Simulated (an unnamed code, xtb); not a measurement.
Isomers of C2H6ClNSi2 in order of energy

3 gas-phase structures of C2H6ClNSi2, from a drawn sample of its isomers (lower ones may exist). Each was relaxed with GFN2-xTB; where two conformers were screened, the lower at r2SCAN-D4/def2-SVP is listed:

A. `C#C[SiH2]N[SiH2]Cl`, a singlet
B. `C#C[Si@@H](Cl)N[SiH3]`, a singlet
C. `C#CN([SiH3])[SiH2]Cl`, a singlet

Which do you expect lowest at r2SCAN-D4/def2-SVP, and how would the others follow?

Calculated order at r2SCAN-D4/def2-SVP: B (0.000), A (0.031), C (0.756) eV. Less than 1 kcal/mol parts B and A, so the order within that pair means little.

Energies above the lowest of each column, in eV; the last columns are at B3LYP-D3(BJ)/def2-SVP geometries:

```csv
structure,GFN2-xTB,HF/STO-3G,r2SCAN-D4/def2-SVP,B3LYP-D3(BJ)/def2-SVP,CCSD(T)/def2-SVP + ΔMP2/def2-TZVPP
B,0.414,0.039,0.000,0.000,0.009
A,0.337,0.000,0.031,0.011,0.000
C,0.000,0.464,0.756,0.753,1.020
```

CCSD(T)/def2-SVP + ΔMP2/def2-TZVPP puts A lowest, with B within 1 kcal/mol; GFN2-xTB picks C. CCSD(T)/def2-SVP + ΔMP2/def2-TZVPP orders those it was run on as A (0.000), B (0.009), C (1.020) eV. Less than 1 kcal/mol parts A and B, so the order within that pair means little. Flexible structures stand in one conformer each, not always the lowest. The ΔMP2 step shifts differences by up to 0.202 eV, which makes them less sure. ΔMP2 is the change of the MP2 energy from the smaller to the larger basis.

Programs: unnamed code, xtb 6.7.1.

Wall-clock times with 12 atoms in the input: unnamed code (15 runs), 0.24 to 88 s each. They ran on 2 threads of Arm Neoverse V2. The hosts were shared, so the times are rough. The unnamed code was a development build.
